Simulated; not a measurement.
The numbers below are computed, except where a source is named.
Rg, configuration [Rn] 5f14 6d10 7s1 (a chosen configuration; the ground configuration is not known). Level of theory: scalar-relativistic Kohn-Sham, revPBE, spin-unpolarised, spherical densities, point nucleus (a radial shooting solver on a logarithmic mesh with Libxc functionals).

Normalised radial functions P(r) = r R(r), r in bohr:

r               5p       6s       7s
0.0005249   0.0050   0.1107   0.0367
0.0007172   0.0080   0.1287   0.0427
0.0009797   0.0128   0.1478   0.0490
0.001338    0.0205   0.1668   0.0553
0.001829    0.0327   0.1834   0.0608
0.002498    0.0518   0.1942   0.0644
0.003413    0.0813   0.1939   0.0643
0.004662    0.1256   0.1755   0.0582
0.00637     0.1895   0.1306   0.0433
0.008702    0.2758   0.0530   0.0176
0.01189     0.3801  -0.0560  -0.0186
0.01624     0.4811  -0.1778  -0.0590
0.02219     0.5289  -0.2658  -0.0881
0.03031     0.4433  -0.2493  -0.0826
0.04141     0.1500  -0.0737  -0.0242
0.05657    -0.3171   0.2119   0.0705
0.07729    -0.6906   0.3834   0.1269
0.1056     -0.5322   0.1706   0.0554
0.1442      0.2764  -0.3348  -0.1123
0.1971      0.9834  -0.4878  -0.1591
0.2692      0.5190   0.1309   0.0511
0.3678     -0.8896   0.7281   0.2376
0.5025     -1.6715   0.2160   0.0353
0.6865     -1.1894  -0.8946  -0.3143
0.9378     -0.4210  -1.2535  -0.2512
1.281      -0.0725  -0.7702   0.2300
1.75       -0.0053  -0.2505   0.6467
2.391      -0.0001  -0.0420   0.7038
3.267      0.0000  -0.0032   0.4892
4.463      0.0000  -0.0001   0.2340
6.097      0.0000  0.0000   0.0756
8.329      0.0000  0.0000   0.0143

5p: eigenvalue -467.11 eV, 3 radial nodes at r = 0.0461, 0.132, 0.304 bohr, <r> = 0.533 bohr, 90 % of the charge inside 0.754 bohr. 6s: eigenvalue -127.28 eV, 5 radial nodes at r = 0.0102, 0.0451, 0.118, 0.256, 0.534 bohr, <r> = 0.946 bohr, 90 % of the charge inside 1.33 bohr. 7s: eigenvalue -8.395 eV, 6 radial nodes at r = 0.0102, 0.0451, 0.118, 0.254, 0.517, 1.12 bohr, <r> = 2.55 bohr, 90 % of the charge inside 3.78 bohr.

The calculation behind this took 0.22 s of wall time on one thread (processor not recorded).
